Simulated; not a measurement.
All-electron atom: Al2+ in [Ne] 3s1. All-electron calculation, Dirac Kohn-Sham, PBEsol, spin-unpolarised, spherical densities, finite nucleus; Fermi nuclear charge, rms radius 3.061 fm. Program: a radial shooting solver on a logarithmic mesh with Libxc functionals.

Normalised radial functions P(r) = r R(r) (large component), r in bohr:

| r | 2p3/2 |
|---|---|
| 0.005521 | 0.0020 |
| 0.007914 | 0.0041 |
| 0.01134 | 0.0083 |
| 0.01626 | 0.0164 |
| 0.0233 | 0.0322 |
| 0.03314 | 0.0612 |
| 0.0475 | 0.1148 |
| 0.06808 | 0.2077 |
| 0.09758 | 0.3576 |
| 0.1399 | 0.5752 |
| 0.2005 | 0.8449 |
| 0.2873 | 1.1026 |
| 0.4118 | 1.2335 |
| 0.5903 | 1.1355 |
| 0.8461 | 0.8192 |
| 1.203 | 0.4394 |
| 1.724 | 0.1539 |
| 2.472 | 0.0304 |
| 3.543 | 0.0026 |
| 5.078 | 0.0001 |
| 7.278 | 0.0000 |

2p3/2: eigenvalue -89.988 eV, 0 radial nodes, <r> = 0.602 bohr, 90 % of the charge inside 1.02 bohr.

The run behind this took 0.09 s on one thread (processor not recorded).
